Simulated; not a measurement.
(H2Al-mu-NHMe)3 (C₃H₁₈Al₃N₃). Charge 0, multiplicity 1. Geometry PBE-D4/def2-SVP.

Cartesian coordinates in Å:
```
Al 1.350 -0.746 -1.510
H 2.520 -1.664 -0.900
H 1.309 -0.355 -3.072
N 1.298 0.929 -0.467
C 2.654 1.546 -0.441
Al 0.605 0.752 1.368
H 0.728 2.186 2.090
H 1.256 -0.573 2.012
N -1.318 0.353 1.107
C -2.224 1.471 1.491
Al -1.785 -0.244 -0.714
H -3.215 -0.982 -0.649
H -1.530 1.027 -1.672
N -0.402 -1.585 -1.112
C -0.361 -2.704 -0.132
H 0.665 1.562 -0.986
H 3.066 1.679 -1.464
H 3.347 0.880 0.113
H 2.646 2.534 0.066
H -1.517 -0.439 1.739
H -2.029 2.344 0.836
H -2.058 1.797 2.538
H -3.293 1.190 1.373
H -0.697 -1.977 -2.023
H 0.077 -2.342 0.821
H -1.376 -3.108 0.074
H 0.286 -3.532 -0.485
```

Task: Estimate the orbital energies around the gap (eV) with HF/STO-3G, PBE-D4/def2-SVP, BLYP-D4/def2-TZVP, r2SCAN-D4/def2-TZVP, PBE0-D4/def2-TZVP.

Result: 
```tsv
orbital	HF/STO-3G	PBE-D4/def2-SVP	BLYP-D4/def2-TZVP	r2SCAN-D4/def2-TZVP	PBE0-D4/def2-TZVP
HOMO−13	-14.23	-10.52	-10.41	-10.94	-12.09
HOMO−12	-14.17	-10.42	-10.32	-10.84	-11.98
HOMO−11	-13.28	-9.35	-9.33	-9.76	-10.91
HOMO−10	-13.15	-9.25	-9.22	-9.66	-10.81
HOMO−9	-13.04	-9.13	-9.11	-9.54	-10.70
HOMO−8	-11.39	-8.36	-8.31	-8.76	-9.86
HOMO−7	-11.30	-8.25	-8.21	-8.66	-9.75
HOMO−6	-10.62	-8.03	-7.98	-8.45	-9.50
HOMO−5	-10.15	-7.45	-7.37	-7.80	-8.90
HOMO−4	-9.16	-7.00	-6.95	-7.37	-8.37
HOMO−3	-8.98	-6.81	-6.75	-7.18	-8.18
HOMO−2	-8.59	-6.63	-6.59	-7.00	-7.96
HOMO−1	-8.53	-6.57	-6.54	-6.95	-7.90
HOMO	-8.28	-6.29	-6.27	-6.67	-7.61
LUMO	11.76	-0.47	-0.67	-0.39	-0.01
LUMO+1	12.83	-0.38	-0.60	-0.29	0.07
LUMO+2	12.92	-0.24	-0.38	-0.18	0.28
LUMO+3	14.50	0.70	0.45	0.83	1.11
LUMO+4	14.69	0.85	0.48	0.91	1.16
LUMO+5	14.88	1.00	0.62	1.10	1.34
```

Time and hardware: 5 timed runs behind this (inputs of 27 atoms) needed 0.45 to 17 s of wall time each (median 8 s), on 4 threads of Arm Neoverse V2. Among them: PBE-D4/def2-SVP single point, 3.8 s; BLYP-D4/def2-TZVP single point, 8 s; r2SCAN-D4/def2-TZVP single point, 15 s; PBE0-D4/def2-TZVP single point, 17 s. Launch command: `dft run in.yaml --threads 4 --pin off --events-out ev --progress --plain --max-ram 6963MiB`. This isn't a like-for-like benchmark. The hosts were shared, so the times are rough. The program was a development build.
